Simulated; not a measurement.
Program: an electronic-structure code. Geometries: PBE0-D4/def2-TZVP. ΔE: electronic, gas phase. CCSD(T)/CBS is the MP2 limit (def2-TZVPP, def2-QZVPP) plus CCSD(T) − MP2 in def2-TZVPP, frozen cores. For Ge, Se outer-core shells are correlated without core-valence functions, which leaves a few kJ/mol of doubt a bond. Scalar relativity is left out up to krypton. One conformer a species, not always the lowest.

Reaction (redistribution): `C#C[Se][SiH3]` + `NC[SiH2][GeH3]` → `[SiH3][Se][GeH3]` + `C#C[SiH2]CN`

`C#C[Se][SiH3]`:

```xyz
8

C     1.598    1.606   -0.818
C     1.208    0.939    0.105
Se    0.646   -0.058    1.529
Si   -1.083   -1.016    0.364
H     1.945    2.197   -1.633
H    -2.021    0.033   -0.099
H    -0.551   -1.780   -0.788
H    -1.741   -1.920    1.339
```

`NC[SiH2][GeH3]`:

Z-matrix (Å, degrees):
```
C
Si 1 1.889
N 1 1.457 2 110.7
H 1 1.095 2 106.5 3 118.0
H 1 1.102 2 109.1 3 -127.7
Ge 2 2.382 1 110.6 3 58.3
H 2 1.490 1 109.4 3 177.7
H 2 1.487 1 110.5 3 -62.7
H 3 1.012 1 111.3 2 177.5
H 3 1.012 1 111.3 2 -63.2
H 6 1.538 2 111.7 1 -173.9
H 6 1.541 2 111.3 1 -53.6
H 6 1.540 2 110.8 1 65.7
```

`[SiH3][Se][GeH3]`:

```xyz
9

Si    1.350   -0.294    0.993
Se   -0.896   -0.163    1.322
Ge   -1.405    0.288   -0.936
H     1.684   -1.379    0.035
H     1.953   -0.585    2.317
H     1.886    0.986    0.463
H    -0.915   -0.869   -1.819
H    -2.930    0.418   -1.005
H    -0.727    1.597   -1.370
```

`C#C[SiH2]CN`:

```xyz
12

C     1.411    2.336   -0.207
C     1.278    1.142   -0.097
Si    1.009   -0.661    0.072
C    -0.815   -0.950    0.419
N    -1.622   -0.333   -0.624
H     1.540    3.390   -0.306
H     1.434   -1.318   -1.188
H     1.838   -1.159    1.201
H    -0.973   -2.034    0.403
H    -1.039   -0.616    1.445
H    -1.451    0.664   -0.667
H    -2.611   -0.462   -0.449
```

```tsv
species	CCSD(T)/CBS(def2) energy (Eh)
`C#C[Se][SiH3]`	-2768.23066
`NC[SiH2][GeH3]`	-2463.34659
`[SiH3][Se][GeH3]`	-4769.53721
`C#C[SiH2]CN`	-462.08803
```

**Question.** Work out ΔE.

**Answer.** ΔE = (-4769.53721) + (-462.08803) − (-2768.23066) − (-2463.34659) = -0.04799 Eh = -30.1 kcal/mol.

Largest T1 diagnostic among the species: 0.011.

From PBE to PBE0 (25 % exact exchange), in def2-TZVPP and without D4, ΔE moves by −2.0 kcal/mol. In def2-TZVPP, CCSD(T) changes the Hartree–Fock value by +5.5 kcal/mol (the triples alone add +0.6 kcal/mol) and MP2 changes it by +4.4 kcal/mol.

Wall times of runs on species here (8 to 13 atoms): PBE0-D4/def2-TZVPP single point (4 runs), 1.7 to 4.2 s each; MP2/def2-QZVPP single point (4 runs), 14 to 33 s each; PBE0-D4/def2-TZVP relaxation (4 runs), 11 to 48 s each; CCSD(T)/def2-TZVPP single point (4 runs), 43 s to 4.7 min each; PBE0-D4/def2-TZVP vibrational analysis (2 runs), 96 s to 2.3 min each. They ran on 2 to 4 threads of various Arm Neoverse and Intel Xeon processors. The hosts were shared, so the times are rough. The program was a development build.
